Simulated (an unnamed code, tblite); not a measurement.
Cost and result up the ladder for LaMe3 (C₃H₉La) (13 atoms). Charge 0, multiplicity 1. Geometry: PBE0-D4/def2-SVP.

```xyz
13

La   -0.025    0.837   -0.597
C     1.768   -0.771   -1.234
H     2.523   -0.875   -0.430
H     2.319   -0.481   -2.152
H     1.353   -1.781   -1.419
C    -2.142   -0.475   -0.652
H    -2.955    0.013   -1.227
H    -2.532   -0.640    0.372
H    -1.989   -1.475   -1.102
C     0.371    1.354    1.807
H    -0.507    1.088    2.427
H     0.586    2.425    2.001
H     1.231    0.781    2.204
```

The unnamed code on 4 threads of Arm Neoverse V2 on a shared host; xTB runs through tblite. Times are rough, summed over both states, and most runs start from the orbitals of an earlier one. PBE0-D4/def2-TZVP serves as the yardstick here, not as an exact answer. The other state is a triplet.

In the def2 sets La takes a core potential; there is no spin–orbit coupling. The xTB rows come from tblite. HOMO above LUMO, or a gap near zero within one spin, warns that the state may not be the lowest or that an electron is smeared out.

xTB has no spin-polarisation term.

```json
{"level": "GFN2-xTB", "functions": "30"}
{"level": "GFN1-xTB", "functions": "39"}
{"level": "PBE-D4/def2-TZVP (with forces)", "functions": "187", "wall time": "5.8 s"}
{"level": "PBE0-D4/def2-TZVP", "functions": "187", "wall time": "8.7 s"}
{"level": "r2SCAN-D4/def2-TZVP", "functions": "187", "wall time": "13 s"}
```

(1) Estimate what each level gives for the vertical triplet (eV).

Answers

(1) 
```csv
level,vertical triplet (eV),difference from PBE0-D4/def2-TZVP (eV),remarks
GFN2-xTB,1.04,-2.04,–
GFN1-xTB,1.52,-1.56,–
PBE-D4/def2-TZVP (with forces),2.74,-0.34,gap within one spin near zero (triplet)
PBE0-D4/def2-TZVP,3.08,0.00,–
r2SCAN-D4/def2-TZVP,2.82,-0.26,gap within one spin near zero (triplet)
```
